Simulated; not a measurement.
Po LIV, configuration [Ar] 3d10 4s2 4p1 (the NIST ground configuration).

Calculated with a radial shooting solver on a logarithmic mesh with Libxc functionals: scalar-relativistic Kohn-Sham, revPBE, spin-polarised, spherical densities, point nucleus; open shells are filled with parallel spins first (spin-orbit coupling, left out, can overturn this in heavy ions).

Energy parts (eV):
part                       energy
total                  -544947.06
kinetic                 628203.86
electron-nucleus      -1261123.44
Hartree                  95812.03
exchange-correlation     -7839.51

Orbitals (lengths in bohr, moments of r in powers of bohr; r(90%) holds 90 % of the orbital's charge):
| orbital | occ. | eigenvalue (eV) | r(90%) |
|---|---|---|---|
| 1s up | 1 | -96276.35 | 0.0285 |
| 1s down | 1 | -96275.05 | 0.0285 |
| 2s up | 1 | -19774.69 | 0.102 |
| 2s down | 1 | -19774.00 | 0.102 |
| 2p up | 3 | -17300.24 | 0.0972 |
| 2p down | 3 | -17299.14 | 0.0972 |
| 3s up | 1 | -6880.276 | 0.242 |
| 3s down | 1 | -6879.064 | 0.242 |
| 3p up | 3 | -6169.885 | 0.249 |
| 3p down | 3 | -6168.482 | 0.249 |
| 3d up | 5 | -5498.825 | 0.232 |
| 3d down | 5 | -5497.545 | 0.232 |
| 4s up | 1 | -3371.911 | 0.463 |
| 4s down | 1 | -3364.077 | 0.463 |
| 4p up | 1 | -3102.731 | 0.481 |
| 4p down | 0 | -3094.912 | 0.482 |

The highest occupied level is 4p up at -3102.7 eV. For comparison, the ionisation energy in NIST's Atomic Spectra Database is 3268 eV (theoretical). In exact Kohn-Sham theory the highest level is minus the ionisation energy; the functional's error, spin-orbit coupling or QED terms that a run lacks, the filling of open shells and the uncertainty of a tabulated value can all part the two. Spin moment in Bohr magnetons: 1.

Timing: the calculation behind this took 0.26 s of wall time on one thread (processor not recorded).
